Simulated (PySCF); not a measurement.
C3H8BFO, SMILES C(O)B(F)CC. Atoms are numbered in the order given.

```xyz
14

C      2.4142    -0.3247     0.1217
C      0.9468    -0.7257    -0.0089
B     -0.1067     0.4256     0.1168
F      0.2887     1.6545     0.4766
C     -1.6455     0.2276    -0.1524
O     -2.0374    -1.0652    -0.5922
H      2.7007     0.3928    -0.6634
H      2.6105     0.1652     1.0883
H      3.0901    -1.1904     0.0418
H      0.7397    -1.2530    -0.9607
H      0.6786    -1.4823     0.7599
H     -2.2313     0.5726     0.7315
H     -1.9350     0.9382    -0.9509
H     -1.7114    -1.7024     0.0553
```

The structure is a stationary point at r2SCAN-D4/def2-SVP. This is a generated structure with no PubChem entry under its InChIKey; it may be hypothetical. One conformer was computed; it need not be the lowest.

All values below come from PBE/def2-TZVP run with PySCF.

ESP charges are fitted to the potential on shells at 1.4 to 2.0 van der Waals radii. Atomic charges (e):

```tsv
atom	Mulliken	Löwdin	IAO	ESP fit	meta-Löwdin
C1	-0.33	-0.30	-0.42	-0.44	-0.34
C2	-0.34	-0.25	-0.43	0.23	-0.34
B3	0.22	-0.68	0.50	0.33	0.41
F4	-0.21	0.35	-0.29	-0.29	-0.27
C5	-0.09	-0.31	-0.23	0.03	-0.14
O6	-0.40	-0.01	-0.54	-0.58	-0.52
H7	0.12	0.13	0.14	0.11	0.12
H8	0.12	0.13	0.14	0.11	0.12
H9	0.12	0.12	0.14	0.09	0.11
H10	0.15	0.18	0.17	-0.04	0.14
H11	0.12	0.17	0.15	-0.03	0.13
H12	0.11	0.15	0.14	0.03	0.11
H13	0.12	0.16	0.17	0.10	0.14
H14	0.29	0.17	0.35	0.35	0.33
```

Computed Mayer and Wiberg (Löwdin basis) orders of the bonds:
| bond | Mayer | Wiberg |
|---|---|---|
| C1–C2 | 1.00 | 1.27 |
| C2–B3 | 1.05 | 1.25 |
| B3–F4 | 1.26 | 2.05 |
| B3–C5 | 1.04 | 1.24 |
| C5–O6 | 1.02 | 1.56 |
| C1–H7 | 0.97 | 0.90 |
| C1–H8 | 0.97 | 0.90 |
| C1–H9 | 0.97 | 0.91 |
| C2–H10 | 0.92 | 0.79 |
| C2–H11 | 0.91 | 0.78 |
| C5–H12 | 0.92 | 0.83 |
| C5–H13 | 0.92 | 0.82 |
| O6–H14 | 0.90 | 1.02 |
